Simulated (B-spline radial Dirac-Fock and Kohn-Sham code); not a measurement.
**X-ray scattering factor of Bh⁷⁷⁺**

System: Bh⁷⁷⁺, configuration [Ar] 3d10 4s2 (predicted ground configuration).

The run's input, task.json:

```json
{"items": [{
  "Z": 107,
  "q": 77,
  "cfg": [[1, 0, 2], [2, 0, 2], [2, 1, 6], [3, 0, 2], [3, 1, 6], [3, 2, 10], [4, 0, 2]],
  "A": 270,
  "rrms": 5.9733,
  "do": ["scatter"],
  "s": [0.0, 0.08, 0.1, 0.12, 0.14, 0.16, 0.19, 0.23, 0.27, 0.32, 0.37, 0.44, 0.52, 0.62, 0.73, 0.86, 1.02, 1.2, 1.42, 1.67, 1.98, 2.33, 2.76],
  "pz": [0, 0.1, 0.2, 0.3, 0.4, 0.5, 0.6, 0.8, 1.0, 1.2, 1.4, 1.6, 1.8, 2.0, 2.5, 3.0, 4.0, 5.0, 7.0, 10.0, 15.0, 20.0, 30.0, 40.0, 60.0, 100.0],
  "hv_scatter": [1000, 2000, 5000, 10000, 100000, 200000, 500000, 1000000]
}]}
```

Launch: `python xray_run.py task.json out`

Method: relativistic Hartree-Fock (Dirac-Fock) wave functions, averaged over the configuration. Computed with a radial finite-basis atomic code. f₀ is the Fourier transform of the spherical electron density, S the Waller-Hartree incoherent function, and s = sin θ/λ. The electron scattering factor follows from the Mott-Bethe formula f_e = 0.023934 Å⁻¹·(Z − f₀)/s².

```csv
s (Å⁻¹),f₀,S,f_e (Å)
0,30.000,0.000,–
0.08,29.981,0.022,288.028
0.1,29.970,0.034,184.364
0.12,29.957,0.049,128.052
0.14,29.941,0.066,94.098
0.16,29.923,0.086,72.061
0.19,29.892,0.121,51.122
0.23,29.842,0.177,34.909
0.27,29.783,0.243,25.351
0.32,29.696,0.340,18.068
0.37,29.594,0.451,13.533
0.44,29.429,0.630,9.590
0.52,29.208,0.865,6.886
0.62,28.885,1.202,4.864
0.73,28.474,1.617,3.527
0.86,27.918,2.156,2.559
1.02,27.143,2.871,1.837
1.2,26.172,3.713,1.343
1.42,24.876,4.761,0.975
1.67,23.312,5.943,0.718
1.98,21.323,7.371,0.523
2.33,19.115,8.926,0.387
2.76,16.582,10.739,0.284
```

f₀ starts at the number of electrons, 30. The sum of ⟨r²⟩ over the electrons is 0.4069 bohr². For an ion f_e diverges as s goes to zero, because of the net charge.
